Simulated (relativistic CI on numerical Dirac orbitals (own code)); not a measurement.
Ts XVII: sensitivity of the levels to the model

Base calculation: Dirac-Coulomb-Breit CI, orbitals from a KLI potential per configuration, a model potential for QED, unscaled Slater integrals.

CI space (outside the closed core [Xe] 4f14 5d10): 5f¹⁴6s²6p⁶6d, 5f¹⁴6s²6p⁶7s, 5f¹⁴6s²6p⁶6f, 5f¹⁴6s²6p⁵6d², 5f¹⁴6s²6p⁶7p, 5f¹⁴6s²6p⁶5g, 5f¹⁴6s²6p⁶6g, 5f¹⁴6s²6p⁵6d6f, 5f¹⁴6s²6p⁶7d, 5f¹⁴6s6p⁶6d², 5f¹³6s²6p⁶6d5g, 5f¹⁴6s²6p⁶8s, 5f¹⁴6s²6p⁵6d7s, 5f¹³6s²6p⁶6d², 5f¹⁴6s²6p⁵6d6g, 5f¹⁴6s²6p⁶8p, 5f¹⁴6s²6p⁶7f, 5f¹⁴6s6p⁶6d6f, 5f¹⁴6s²6p⁵6d7p, 5f¹⁴6s²6p⁵6d5g, 5f¹³6s²6p⁶6d7s, 5f¹⁴6s²6p⁶9s, 5f¹⁴6p⁶6d³, 5f¹⁴6p⁵6d⁴. Double excitations out of closed p, d and f shells are left out; levels of such configurations are missing from the list, as are those of other unlisted configurations, and high levels can miss mixing partners. These lack a partner that the ground configuration has and come out too high: 5f¹⁴6s²6p⁵6d6f, 5f¹³6s²6p⁶6d5g, 5f¹⁴6s²6p⁵6d7s, 5f¹³6s²6p⁶6d², 5f¹⁴6s²6p⁵6d6g.

Variants: (1) Breit term removed; (2) QED terms removed. Shifts of the energy above 5f¹⁴6s²6p⁶6d ²D3/2, in cm⁻¹, for the lowest level and the first level of each name with at least 55 % of one term (blank where a level changes its place among those of its configuration and J or its character, or is not in the variant):

| Level | Base | Δ(1) | Δ(2) |
| --- | --- | --- | --- |
| 5f¹⁴6s²6p⁶6d ²D3/2 | 0 | 0 | 0 |
| 5f¹⁴6s²6p⁶6d ²D5/2 | 72604 | +1034 | -134 |
| 5f¹⁴6s²6p⁶7s ²S1/2 | 321133 | -332 | -2037 |
| 5f¹⁴6s²6p⁶7p ²P°1/2 | 484001 | -1699 | -663 |
| 5f¹⁴6s²6p⁵6d² ⁴D°1/2 | 509303 | +574 | +973 |
| 5f¹⁴6s²6p⁵6d² ⁴G°9/2 | 581911 | +1723 | +923 |
| 5f¹⁴6s²6p⁵6d² ²H°11/2 | 595395 | +1802 | +919 |
| 5f¹⁴6s²6p⁵6d² ²G°9/2 | 622673 | +1757 | +918 |
| 5f¹⁴6s²6p⁵6d² ⁴G°11/2 | 655226 | +2844 | +808 |
| 5f¹⁴6s²6p⁶5g ²G7/2 | 657068 | +3823 | +134 |
| 5f¹⁴6s²6p⁶5g ²G9/2 | 661505 | +4303 | +94 |
| 5f¹⁴6s²6p⁵6d² ²P°1/2 | 673113 | +1836 | +823 |
| 5f¹⁴6s²6p⁶7p ²P°3/2 | 710189 | +728 | -524 |
| 5f¹⁴6s²6p⁵6d7s ⁴P°1/2 | 824823 | +273 | -1005 |
| 5f¹⁴6s²6p⁵6d7s ⁴P°3/2 | 840960 | +368 | -1009 |
| 5f¹⁴6s²6p⁵6d7s ²P°1/2 | 856325 | +378 | -978 |
| 5f¹⁴6s²6p⁵6d7s ²F°5/2 | 866735 | +361 | -989 |
| 5f¹⁴6s²6p⁵6d7s ⁴F°9/2 | 907689 | +1475 | -1131 |
| 5f¹⁴6s²6p⁵6d7s ²F°7/2 | 930000 | +1492 | -1114 |
| 5f¹⁴6s²6p⁵6d7s ⁴D°7/2 | 936799 | +1467 | -1123 |
| 5f¹⁴6s²6p⁶7d ²D3/2 | 947006 | +910 | -232 |
| 5f¹⁴6s²6p⁶7d ²D5/2 | 980696 | +1342 | -284 |

At this charge energies of transitions that change n are usually good to better than 1 %, and those within a shell (Δn = 0) to a few per cent.

Ionisation energy from the two ground configurations alone: base 287.396 eV; Breit term removed 287.625 eV.

LS names give the leading component of a level, which can be under half, so a name can repeat, a term be missing and a line seem to break the LS rules.

Run times: 3 timed runs behind this took 2.3 to 2.7 s of wall time each, on one thread of Intel Xeon 6975P-C (Granite Rapids). The hosts were shared, so the times are rough.
